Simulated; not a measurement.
Fm, configuration [Rn] 5f12 7s2. Calculated with a radial shooting solver on a logarithmic mesh with Libxc functionals: scalar-relativistic Kohn-Sham, PBEsol, spin-polarised, spherical densities, point nucleus; open shells are filled with parallel spins first (spin-orbit coupling, left out, can overturn this in heavy ions); hard spherical wall at 20 bohr.

Unscreened Slater integrals over Kohn-Sham orbitals (eV). They are taken over the spin-up orbitals. Empty in this configuration: 7p.

\begin{tabular}{lr}
integral & value \\ \hline
F0(7s,7s) & 6.4562 \\
F0(7s,5f) & 8.2837 \\
G3(7s,5f) & 0.39768 \\
F0(7s,6p) & 8.0574 \\
G1(7s,6p) & 0.76938 \\
F0(7s,7p) & 4.7022 \\
G1(7s,7p) & 2.2342 \\
F0(5f,5f) & 22.419 \\
F2(5f,5f) & 10.946 \\
F4(5f,5f) & 7.1039 \\
F6(5f,5f) & 5.2030 \\
F0(5f,6p) & 17.387 \\
F2(5f,6p) & 7.4556 \\
G2(5f,6p) & 4.8335 \\
G4(5f,6p) & 3.5424 \\
F0(5f,7p) & 5.2019 \\
F2(5f,7p) & 0.53662 \\
G2(5f,7p) & 0.12590 \\
G4(5f,7p) & 0.10904 \\
F0(6p,6p) & 15.280 \\
F2(6p,6p) & 8.2967 \\
F0(6p,7p) & 5.1301 \\
F2(6p,7p) & 0.81809 \\
G0(6p,7p) & 0.12492 \\
G2(6p,7p) & 0.16559 \\
F0(7p,7p) & 3.9399 \\
F2(7p,7p) & 2.0675 \\
\end{tabular}

Derived for the open shells (J is the average intra-shell exchange parameter used in DFT+U). 5f: F4/F2 = 0.649, F6/F2 = 0.475, J = (286 F2 + 195 F4 + 250 F6)/6435 = 0.9039 eV.

Timing: the calculation behind this needed 0.41 s on one thread (processor not recorded).
